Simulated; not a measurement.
Reactions of CdH$_{3}$NO (`[NH2][Cd][OH]`).

Computed with an electronic-structure code on PBE0-D4/def2-TZVP structures; ΔE is electronic, products minus reactants. CCSD(T)/CBS adds triple-zeta CCSD(T) − MP2 to the extrapolated MP2 energy (def2 sets, frozen cores). Functionals use def2-TZVPP. Elements past krypton have def2 core potentials. For Cd, Ge, Sc, Se, Y outer-core shells are correlated without core-valence functions, which leaves a few kJ/mol of doubt a bond. Scalar relativity is left out up to krypton. Each species was taken in one conformer, which may not be the lowest.

```
                                                                           reaction  ωB97X-V (kcal/mol)  CCSD(T)/CBS(def2) (kcal/mol)
                `[NH2][Cd][OH]` + `C[S][Ge][OH]` → `C[S][Cd][OH]` + `[NH2][Ge][OH]`               -13.4                         -12.5
                      `[NH2][Cd][OH]` + `N[SiH](N)F` → `[OH][Cd][F]` + `N[SiH](N)N`                11.8                          13.4
            `[NH2][Cd][OH]` + `COB[SiH2][SiH3]` → `C[O][Cd][OH]` + `NB[SiH2][SiH3]`                -1.3                          -0.2
               `[NH2][Cd][OH]` + `N[SiH2][SeH]` → `[NH2][Cd][NH2]` + `O[SiH2][SeH]`                -5.0                          -5.3
                 `[NH2][Cd][OH]` + `CB(S)O[SiH3]` → `[NH2][Cd][O][SiH3]` + `CB(O)S`                -6.6                          -5.6
                   `[NH2][Cd][OH]` + `CC(C)OB(N)F` → `CC(C)[O][Cd][NH2]` + `NB(O)F`                 2.4                           2.3
          `[NH2][Cd][OH]` + `CC(C)O[SiH](F)Cl` → `CC(C)[O][Cd][OH]` + `N[SiH](F)Cl`                 9.0                           9.4
    `[NH2][Cd][OH]` + `[CH3][Sc]([F])[Cl]` → `[CH3][Cd][NH2]` + `[OH][Sc]([F])[Cl]`               -41.0                         -40.5
`[NH2][Cd][OH]` + `C[N](C)[Y]([NH2])[F]` → `C[N](C)[Cd][OH]` + `[NH2][Y]([NH2])[F]`                 2.3                           2.9
```

Largest T1 diagnostic: 0.017, for `[OH][Cd][F]`.

Wall-clock times of runs on species here (4 to 16 atoms): PBE0-D4/def2-TZVPP single point (28 runs), 1.1 to 13 s each on 2 to 4 threads, plus one NVIDIA H100 GPU for 5 of the runs; PBE0-D4/def2-TZVP vibrational analysis (23 runs), 22 s to 3.1 min each on 2 to 4 threads, plus one NVIDIA H100 GPU for 3 of the runs. They ran on various AMD EPYC, Arm Neoverse and Intel Xeon processors (where recorded). Some hosts and some GPUs were shared, so the times are rough. The program was a development build.
